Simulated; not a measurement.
The numbers below are computed, except where a source is named.
Ce V, configuration [Kr] 4d9.75 5s2 5p6 6p0.25 (fractional occupations, a model configuration). Code: a radial shooting solver on a logarithmic mesh with Libxc functionals. Model: Dirac Kohn-Sham, PBE, spin-unpolarised, spherical densities, finite nucleus; open shells are shared between the two j in proportion to 2j + 1; Fermi nuclear charge, rms radius 4.8771 fm.

Spin-orbit splittings of the eigenvalues, e(l+1/2) - e(l-1/2), with zeta = 2 splitting/(2l+1) and mean radii in bohr:

shell  occ.  splitting (eV)  zeta (eV)  <r> j=l-1/2  <r> j=l+1/2
2p        6           446.5      297.7      0.08795      0.09416
3p        6           87.75      58.50       0.2681       0.2802
3d       10           18.84      7.535       0.2513       0.2552
4p        6           19.13      12.75       0.6522       0.6787
4d     9.75           3.400      1.360       0.7289       0.7380
5p        6           3.324      2.216        1.583        1.645
5d        0          0.4320     0.1728        2.075        2.098
6p     0.25          0.7742     0.5161        3.438        3.539

Timing: the run behind this took 0.2 s (wall time) on one thread of Arm Neoverse N1. The host was shared with other jobs.
